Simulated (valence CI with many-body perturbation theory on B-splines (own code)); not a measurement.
Results of a calculation; reference values are marked as such.
**Ds27+: magnetic and hyperfine properties of the levels**

Method: relativistic CI+MBPT: five valence electrons over a frozen Dirac-Fock core [Xe] 4f14 5d10, a basis of 7 s, 7 p, 7 d, 7 f, 4 g, 2 h functions for each j, with the one-electron correlation potential Σ1 (screened to all orders), the two-electron term Σ2, the three-electron term Σ3, Breit, model QED; selected single and double excitations, second order for the rest, scaled by the run's own slope (own B-spline code, finite nucleus).

No measured spectrum was set against this ion. As an estimate, large intervals hold to a few tenths of a per cent, small ones and those within an open d or f shell to about a per cent. Among the levels kept, up to 960 cm⁻¹ of a level comes from second order outside the variational space, and about a tenth of that is noise between levels of different J, which matters for small intervals. The start configuration was taken from a lighter ion of the sequence.

A/g_I is the dipole constant over the nuclear g factor μ/I (μ in nuclear magnetons, uniformly magnetised nucleus), B/Q the quadrupole constant per barn. Both hold the static response of the core; the bare values leave it out. Large factors of s and p1/2 electrons are usually good to 5 to 10 %; those of open d and f shells near neutrality can be off by tens of per cent, and small factors of p3/2, d and f electrons come from cancelling terms and can be off by a factor of two or in sign, in half-filled shells by more. B is blank for J = 1/2, where it vanishes, and for nearly pure S terms. Energies count from the lowest level.

Levels are named by their leading jj configuration (3d3/2^4 stands for four electrons in 3d with j = 3/2), which in mixed levels can hold well under half, so a name can repeat and another be missing. Letters in brackets count levels of one name in rising energy.

| Level | E (cm⁻¹) | g | A/g_I (MHz) | A/g_I bare | B/Q (MHz/b) | B/Q bare |
| --- | --- | --- | --- | --- | --- | --- |
| (5f5/2^4 6s) J=7/2 | 0.0 | 0.577 | -172000 | -164000 | -4190 | -3150 |
| (5f5/2^3 6s^2) J=9/2 | 9674 | 0.806 | 4090 | 4320 | 896 | 763 |
| (5f5/2^4 6s) J=9/2 | 13018 | 0.924 | 146000 | 139000 | -4650 | -3540 |
| (5f5/2^4 6s) J=3/2 | 24416 | 0.579 | -294000 | -280000 | 3230 | 2520 |
| (5f5/2^4 6s) J=5/2 | 28931 | 1.163 | 296000 | 283000 | 4130 | 3200 |
| (5f5/2^5) J=5/2 | 29247 | 0.725 | 6510 | 5140 | -5450 | -4100 |
| (5f5/2^3 6s^2) J=3/2 | 34140 | 0.787 | 3930 | 4060 | -452 | -397 |
| (5f5/2^3 5f7/2 6s) J=11/2 [a] | 49570 | 1.041 | 90900 | 87000 | -2680 | -2160 |
| (5f5/2^3 5f7/2 6s) J=9/2 [a] | 52412 | 0.932 | -40100 | -37600 | -3440 | -2660 |
| (5f5/2^3 6s^2) J=5/2 | 54084 | 0.765 | 4690 | 4450 | -296 | -202 |
| (5f5/2^3 5f7/2 6s) J=1/2 [a] | 58141 | -0.411 | -520000 | -497000 |  |  |
| (5f5/2^3 5f7/2 6s) J=7/2 [a] | 61138 | 0.949 | -74400 | -69700 | -4810 | -3600 |
| (5f5/2^2 5f7/2 6s^2) J=11/2 [a] | 61218 | 0.978 | 3320 | 3820 | 2380 | 1690 |
| (5f5/2^3 5f7/2 6s) J=3/2 [a] | 63762 | 0.746 | 11700 | 10800 | -3140 | -2240 |
| (5f5/2^3 5f7/2 6s) J=13/2 [a] | 65280 | 1.052 | 47700 | 46300 | 885 | 378 |
| (5f5/2^3 5f7/2 6s) J=5/2 [a] | 66713 | 0.901 | -35800 | -33400 | -3820 | -2720 |
| (5f5/2^4 6s) J=1/2 | 67519 | 2.570 | 1450000 | 1380000 |  |  |
| (5f5/2^3 5f7/2 6s) J=9/2 [b] | 71101 | 1.010 | 103000 | 98200 | -4860 | -3600 |
| (5f5/2^3 5f7/2 6s) J=15/2 [a] | 71868 | 1.054 | 46200 | 45000 | 4540 | 2990 |
| (5f5/2^3 5f7/2 6s) J=7/2 [b] | 71962 | 1.279 | 191000 | 183000 | 5820 | 4220 |
| (5f5/2^4 5f7/2) J=7/2 [a] | 72619 | 0.961 | 3680 | 3720 | -4830 | -3680 |
| (5f5/2^3 5f7/2 6s) J=5/2 [b] | 74109 | 1.482 | 184000 | 178000 | -83.3 | -419 |
| (5f5/2^3 5f7/2 6s) J=11/2 [b] | 74841 | 0.899 | -64200 | -60600 | -315 | -340 |
| (5f5/2^2 5f7/2 6s^2) J=9/2 [a] | 75162 | 1.001 | 3260 | 4000 | -2290 | -1810 |
| (5f5/2^4 5f7/2) J=5/2 [a] | 77148 | 0.933 | 3860 | 4170 | -4210 | -3020 |
| (5f5/2^3 5f7/2 6s) J=17/2 | 78516 | 1.093 | 95300 | 91700 | 6260 | 4160 |
| (5f5/2^4 5f7/2) J=3/2 [a] | 79608 | 0.954 | 3850 | 4560 | -2520 | -1810 |
| (5f5/2^3 5f7/2 6s) J=13/2 [b] | 81755 | 0.933 | -34800 | -32500 | 2290 | 1580 |
| (5f5/2^2 5f7/2 6s^2) J=13/2 | 82616 | 1.016 | 3160 | 3900 | 6530 | 4720 |
| (5f5/2^3 5f7/2 6s) J=7/2 [c] | 82779 | 0.969 | 118000 | 113000 | -4930 | -3530 |
| (5f5/2^3 5f7/2 6s) J=3/2 [b] | 83586 | 0.589 | 150000 | 143000 | 2010 | 1470 |
| (5f5/2^3 5f7/2 6s) J=15/2 [b] | 84149 | 0.955 | -31700 | -29400 | 6170 | 4310 |
| (5f5/2^2 5f7/2 6s^2) J=5/2 [a] | 85241 | 1.013 | 3160 | 3610 | -3510 | -2700 |
| (5f5/2^2 5f7/2 6s^2) J=7/2 [a] | 85442 | 1.026 | 3080 | 3820 | -4810 | -3760 |
| (5f5/2^2 5f7/2 6s^2) J=3/2 [a] | 85964 | 1.246 | 1900 | 3390 | -1200 | -982 |
| (5f5/2^4 5f7/2) J=1/2 | 86580 | -0.126 | 17000 | 10900 |  |  |
| (5f5/2^3 5f7/2 6s) J=5/2 [c] | 87211 | 0.911 | 109000 | 104000 | -3560 | -2610 |
| (5f5/2^3 5f7/2 6s) J=5/2 [d] | 88229 | 1.011 | -44500 | -41500 | 4180 | 3190 |
| (5f5/2^3 5f7/2 6s) J=11/2 [c] | 88917 | 1.175 | 130000 | 125000 | 203 | -273 |
| (5f5/2^4 5f7/2) J=15/2 | 90120 | 1.015 | 3080 | 3890 | 6440 | 4380 |

The calculation behind this took 23 min on one thread of Intel Xeon at 2.3 GHz. The host was shared with other jobs.
